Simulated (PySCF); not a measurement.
Isomers of C3H9NSi, one GFN2-xTB conformer each. Single-point energies are computed at PBE0/pcSseg-1 (PySCF, gas phase, no added dispersion term), electronic only.

Problem. Rank them by PBE0/pcSseg-1 energy, lowest first (kJ/mol).
A. `[CH2:1]=[CH:2][CH2:3][NH:4][SiH3:5]` with C1–C2–C3–N4 -127°, C2–C3–N4–Si5 -150°
B. `[CH2:1]1[CH2:2][NH:3][SiH2:4][CH2:5]1` with C5–C1–C2–N3 -43°, C1–C2–N3–Si4 30°, C2–N3–Si4–C5 -8°, N3–Si4–C5–C1 -17°
C. `[CH3:1][CH2:2]/[CH:3]=[N:4]\[SiH3:5]` with C1–C2–C3–N4 126°
D. `[CH2:1]=[N:2][SiH2:3][CH2:4][CH3:5]` with C1–N2–Si3–C4 120°, N2–Si3–C4–C5 61°
E. `CC(C)=N[SiH3]`
F. `[CH3:1]/[CH:2]=[N:3]/[SiH2:4][CH3:5]` with C2–N3–Si4–C5 124°
G. `[NH2:1][SiH:2]1[CH2:3][CH2:4][CH2:5]1` with H–N1–Si2–C3 177° and -43°, N1–Si2–C3–C4 130°, Si2–C3–C4–C5 -11°, C3–C4–C5–Si2 11°, N1–Si2–C5–C4 -120°
H. `N1(CC[SiH2]1)C`
I. `[SiH3:1][NH:2][CH:3]1[CH2:4][CH2:5]1` with Si1–N2–C3–C4 65°

Solution. B (0.0), G (15.4), F (41.1), E (67.7), D (85.0), H (86.4), C (94.8), A (113.1), I (124.4).

As drawn, the lowest has an Si–C bond, which the highest lacks; the highest has a three-membered ring, which the lowest lacks. Neighbours about 10 kJ/mol apart or less (C=N[SiH2]CC and CN1CC[SiH2]1; CN1CC[SiH2]1 and CC/C=N\[SiH3]) can change places with a better method, another conformer or zero-point energy. GFN2-xTB itself gives, in the same order: 0.0, 95.8, 72.2, 17.0, 114.0, 50.0, 47.4, 90.2, 58.2. Both levels put the same isomer lowest; measured from each level's own lowest isomer, the values differ by up to 80.4 kJ/mol (N[SiH]1CCC1: 95.8 against 15.4).

Problem. Which frontier levels, dipoles and rotational constants go with these structures?

Solution. 
| SMILES | HOMO (eV, PBE0/pcSseg-1) | LUMO (eV) | dipole (D) | A, B, C (MHz) |
| --- | --- | --- | --- | --- |
| C1CN[SiH2]C1 | -6.47 | 0.92 | 0.86 | 6049, 4275, 2780 |
| N[SiH]1CCC1 | -6.95 | 1.09 | 1.35 | 7618, 2941, 2523 |
| C/C=N/[SiH2]C | -6.76 | -0.35 | 1.47 | 10862, 1752, 1607 |
| CC(C)=N[SiH3] | -6.63 | -0.24 | 2.21 | 8004, 2228, 1820 |
| C=N[SiH2]CC | -6.88 | -0.73 | 1.25 | 7050, 2292, 1939 |
| CN1CC[SiH2]1 | -6.06 | 0.20 | 0.34 | 6252, 3766, 2530 |
| CC/C=N\[SiH3] | -6.71 | -0.44 | 2.17 | 10406, 1772, 1652 |
| C=CCN[SiH3] | -6.79 | 0.12 | 0.78 | 20021, 1461, 1445 |
| [SiH3]NC1CC1 | -6.40 | 0.84 | 1.01 | 8829, 2422, 2251 |

Timing: 9 timed runs behind this (PBE0/pcSseg-1 NMR shielding; inputs of 14 atoms) took 8.9 to 39 s of wall time each (median 15 s), on one thread of various Arm Neoverse and Intel Xeon processors (where recorded). Some hosts were shared, so the times are rough.
